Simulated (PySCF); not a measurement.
# $^{29}$Si chemical shifts

- GFN2-xTB geometry
- shieldings: GIAO PBE0/pcSseg-1
- program: PySCF 2.14
- averaged over atoms made equivalent by symmetry, fast rotation or ring inversion, one conformer, non-relativistic, isolated molecule

Shieldings were converted by a linear fit to measured shifts: $^{29}$Si (scatter 8.9 ppm rms, 25.8 ppm with the 6 outliers that the fit left out vs TMS, solution or neat liquid). Occasional misses reach two or three times the rms, and more in compound classes unlike the fitted ones.

**Question.** Give the $^{29}$Si shifts of `FC[C@H]1C[SiH2]N[SiH2]1`, `CCO[C@@H](O[SiH3])[SiH2]Cl`, `CN([SiH3])C[SiH2]c1ccco1`, `CO[SiH2][Si]([SiH3])([SiH3])[SiH2]N`, `C=C(C)[SiH2][C@H](F)CO`, `CS[SiH2]C1=CC[SiH2][C@H]1F`.

**Answer.** 
```json
{"compound": "[F:1][CH2:2][C@H:3]1[CH2:4][SiH2:5][NH:6][SiH2:7]1", "environment": "Si7: silicon bonded to C, N, 2 H, in a 5-membered ring", "δ (ppm)": "-20.4"}
{"compound": "[F:1][CH2:2][C@H:3]1[CH2:4][SiH2:5][NH:6][SiH2:7]1", "environment": "Si5: silicon bonded to C, N, 2 H, in a 5-membered ring", "δ (ppm)": "-24.3"}
{"compound": "[CH3:1][CH2:2][O:3][C@@H:4]([O:5][SiH3:6])[SiH2:7][Cl:8]", "environment": "Si7: silicon bonded to C, Cl, 2 H", "δ (ppm)": "-26.4"}
{"compound": "[CH3:1][CH2:2][O:3][C@@H:4]([O:5][SiH3:6])[SiH2:7][Cl:8]", "environment": "Si6: silicon bonded to O, 3 H", "δ (ppm)": "-35.3"}
{"compound": "[CH3:1][N:2]([SiH3:3])[CH2:4][SiH2:5][c:6]1[cH:7][cH:8][cH:9][o:10]1", "environment": "Si3: silicon bonded to N, 3 H", "δ (ppm)": "-45.7"}
{"compound": "[CH3:1][N:2]([SiH3:3])[CH2:4][SiH2:5][c:6]1[cH:7][cH:8][cH:9][o:10]1", "environment": "Si5: silicon bonded to 2 C, 2 H", "δ (ppm)": "-69.5"}
{"compound": "[CH3:1][O:2][SiH2:3][Si:4]([SiH3:5])([SiH3:6])[SiH2:7][NH2:8]", "environment": "Si3: silicon bonded to O, Si, 2 H", "δ (ppm)": "-17.2"}
{"compound": "[CH3:1][O:2][SiH2:3][Si:4]([SiH3:5])([SiH3:6])[SiH2:7][NH2:8]", "environment": "Si7: silicon bonded to N, Si, 2 H", "δ (ppm)": "-40.6"}
{"compound": "[CH3:1][O:2][SiH2:3][Si:4]([SiH3:5])([SiH3:6])[SiH2:7][NH2:8]", "environment": "Si5/6: silicon bonded to Si, 3 H (×2)", "δ (ppm)": "-99.3"}
{"compound": "[CH3:1][O:2][SiH2:3][Si:4]([SiH3:5])([SiH3:6])[SiH2:7][NH2:8]", "environment": "Si4: silicon bonded to 4 Si", "δ (ppm)": "-131.0"}
{"compound": "C=C(C)[SiH2][C@H](F)CO", "environment": "silicon bonded to 2 C, 2 H", "δ (ppm)": "-44.4"}
{"compound": "[CH3:1][S:2][SiH2:3][C:4]1=[CH:5][CH2:6][SiH2:7][C@H:8]1[F:9]", "environment": "Si3: silicon bonded to C, S, 2 H", "δ (ppm)": "-31.4"}
{"compound": "[CH3:1][S:2][SiH2:3][C:4]1=[CH:5][CH2:6][SiH2:7][C@H:8]1[F:9]", "environment": "Si7: silicon bonded to 2 C, 2 H, in a 5-membered ring", "δ (ppm)": "-33.5"}
```

**Question.** Match the shifts -31.6, -43.9, -73.1 ppm to `C[C@@H]1COC[C@@H](F)[SiH2]1`, `CCO/C([SiH3])=C\CF`, `CC#CC[C@H](F)[SiH2]N(C)C`.

**Answer.** -31.6: CC#CC[C@H](F)[SiH2]N(C)C (silicon bonded to C, N, 2 H); -43.9: C[C@@H]1COC[C@@H](F)[SiH2]1 (silicon bonded to 2 C, 2 H, in a 6-membered ring); -73.1: CCO/C([SiH3])=C\CF (silicon bonded to C, 3 H).

Time and hardware: 9 timed runs behind this (PBE0/pcSseg-1 NMR shielding; inputs of 17 to 24 atoms) took 27 s to 3.1 min of wall time each (median 83 s), on one thread of various Arm Neoverse and Intel Xeon processors (where recorded). Some hosts were shared with other jobs, which can slow a run.
